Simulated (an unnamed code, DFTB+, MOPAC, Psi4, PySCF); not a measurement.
Species: C3H6O, charge 0, multiplicity 1. SMILES: C(CC)=O
Structure (B3LYP-D3(BJ)/def2-TZVP (unnamed code) minimum search):
```xyz
10

C     -1.5238     0.0613     0.0765
C     -0.3288    -0.3284    -0.7795
C      1.0078    -0.0772    -0.1359
O      1.1675     0.3908     0.9614
H     -1.5255    -0.4909     1.0163
H     -1.4953     1.1225     0.3239
H     -2.4572    -0.1461    -0.4476
H     -0.3236     0.2053    -1.7384
H     -0.3534    -1.3908    -1.0534
H      1.8839    -0.3607    -0.7585
```
Charge 0, spin multiplicity 1.

Quantity: size of the dipole moment, in D. Set-up: dispersion terms only where a functional's name holds one; SCC-DFTB with the Slater-Koster set that CP2K ships; 6-31G* and kin with 6d, 5d where marked; spin-orbit terms left out; 6-311+G** with 5d; non-relativistic. First-principles and DFTB rows: single points at B3LYP-D3(BJ) geometries (unnamed code). Semi-empirical rows: dipoles at the shared geometry.

Measured values: NIST CCCBDB, as tabulated in the package chemicals; dipoles are vibrational averages and may belong to another conformer or a mix. 

Value to compare with, the measured value: 2.52 D.

```tsv
level	program	size of the dipole moment (D)	error
AM1	MOPAC	2.45	-0.07
PM3	MOPAC	2.44	-0.08
PM6	MOPAC	3.08	0.56
MNDO	MOPAC	2.26	-0.26
SCC-DFTB	DFTB+	2.10	-0.42
SVWN5/6-31G*	unnamed code	2.49	-0.03
PBE/STO-3G	unnamed code	1.55	-0.97
BLYP/6-31G*	unnamed code	2.39	-0.13
B3LYP/6-31G	unnamed code	2.74	0.22
B3LYP/def2-SVP	unnamed code	2.51	-0.01
PBE0/6-311+G**	unnamed code	2.84	0.32
M06-2X/6-311+G**	PySCF	2.87	0.35
wB97X-D/6-31G*	Psi4	2.62	0.10
```

Among the 13 habitual levels, PBE/STO-3G lies farthest from the measured value (-0.97 D); 5 of 13 lie above it, and their mean absolute error is 0.27 D, the median 0.22. One case shows no general order.

The levels are drawn from those run, B3LYP/6-31G* more often than the rest, none by its result; left out are runs that failed, that the program found above a lower state of the same kind, or whose <S^2> lies over 0.5 above the pure value.
